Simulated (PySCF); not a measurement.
Input for PySCF:
```python
from pyscf import gto, scf

mol = gto.Mole()
mol.atom = '''
    C     0.000000    0.000000    0.000000
    H    -0.000000   -0.000000   -1.111947
    H     0.000000    0.000000    1.111947
'''
mol.basis = 'def2-sv(p)'
mol.charge = 1
mol.spin = 1
mol.verbose = 4
mol.build()

mf = scf.UHF(mol)
mf.kernel()
mf.analyze()
```

Question: What does this run give for the nuclear repulsion energy, total energy?

Answer: 
| Quantity | Value |
|---|---|
| nuclear repulsion energy | 5.9488 Eh |
| total energy | -38.520595 Ha |

These values belong to the state on which the SCF converged, which isn't shown to be the lowest. The geometry is linear, whereas CH2+ is bent in its ground state, so this isn't the energy of the relaxed ion.
